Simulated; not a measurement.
Reactions of H₇OPSi₂ (`O[SiH2][SiH2]P`).

Isolated molecules relaxed with PBE0-D4/def2-TZVP; ΔE leaves out vibrations. CBS: MP2 limit from def2 TZ/QZ plus the TZ coupled-cluster correction, frozen cores. This one scheme is used for every species. Functionals use def2-TZVPP. B3LYP here is the variant with VWN-RPA as its local correlation; programs differ in this. For Br, Se outer-core shells are correlated without core-valence functions, which leaves a few kJ/mol of doubt a bond. Scalar relativity is left out up to krypton. Each species was taken in one conformer, which may not be the lowest. Close contacts that the SMILES don't draw, and that count in the energies: H···B 1.34 Å in `BB[SiH2]O`.

```json
{"reaction": "`O[SiH2][SiH2]P` + `C=C[SiH2]Cl` → `C=C[SiH2][SiH2]O` + `P[SiH2]Cl`", "CCSD(T)/CBS(def2) (kJ/mol)": "12"}
{"reaction": "`O[SiH2][SiH2]P` + `O=CO` → `O=CO[SiH2][SiH2]O` + PH₃", "CCSD(T)/CBS(def2) (kJ/mol)": "?"}
{"reaction": "`O[SiH2][SiH2]P` + `C1N[SiH2]1` → `PN1C[SiH2]1` + `O[SiH2][SiH3]`", "CCSD(T)/CBS(def2) (kJ/mol)": "?"}
{"reaction": "`O[SiH2][SiH2]P` + H₂Se → `O[SiH2][SiH2][SeH]` + PH₃", "CCSD(T)/CBS(def2) (kJ/mol)": "-44"}
{"reaction": "`O[SiH2][SiH2]P` + HBr → `O[SiH2][SiH2]Br` + PH₃", "CCSD(T)/CBS(def2) (kJ/mol)": "-71"}
{"reaction": "`O[SiH2][SiH2]P` + `C[SeH]` → `C[Se]P` + `O[SiH2][SiH3]`", "CCSD(T)/CBS(def2) (kJ/mol)": "4"}
{"reaction": "`O[SiH2][SiH2]P` + `N=C(O)O` → `OC(O)=NP` + `O[SiH2][SiH3]`", "CCSD(T)/CBS(def2) (kJ/mol)": "40"}
{"reaction": "`O[SiH2][SiH2]P` + `N#C[SiH3]` → `O[SiH2][SiH3]` + `N#C[SiH2]P`", "CCSD(T)/CBS(def2) (kJ/mol)": "6"}
{"reaction": "`O[SiH2][SiH2]P` + `BBCOC` → `COC[SiH2]P` + `BB[SiH2]O`", "CCSD(T)/CBS(def2) (kJ/mol)": "0"}
{"reaction": "`O[SiH2][SiH2]P` + H₂ → `[SiH3]P` + `O[SiH3]`", "CCSD(T)/CBS(def2) (kJ/mol)": "?"}
```

(1) Fill in the missing values. (Estimate.)

Largest T1 diagnostic: 0.016, for `O=CO`.

Results:

(1) The program gave: `O[SiH2][SiH2]P` + `O=CO` → `O=CO[SiH2][SiH2]O` + PH₃: -65.7 kJ/mol; `O[SiH2][SiH2]P` + `C1N[SiH2]1` → `PN1C[SiH2]1` + `O[SiH2][SiH3]`: +31.1 kJ/mol; `O[SiH2][SiH2]P` + H₂ → `[SiH3]P` + `O[SiH3]`: -19.4 kJ/mol.

Wall-clock times of runs on species here (2 to 14 atoms): PBE0-D4/def2-TZVPP single point (26 runs), 0.05 to 4.5 s each on 2 to 4 threads, plus one NVIDIA H100 GPU for one of the runs; PBE0-D4/def2-TZVP relaxation (26 runs), 0.15 to 45 s each on 2 to 4 threads, plus one NVIDIA H100 GPU for one of the runs; CCSD(T)/def2-TZVPP single point (26 runs), 0.1 s to 6.6 min each on 2 to 4 threads, plus one NVIDIA H100 GPU for 2 of the runs; PBE0-D4/def2-TZVP vibrational analysis (20 runs), 0.15 s to 3.4 min each on 2 to 4 threads. They ran on various AMD EPYC, Arm Neoverse and Intel Xeon processors (where recorded). Some hosts and some GPUs were shared, so the times are rough. The program was a development build.
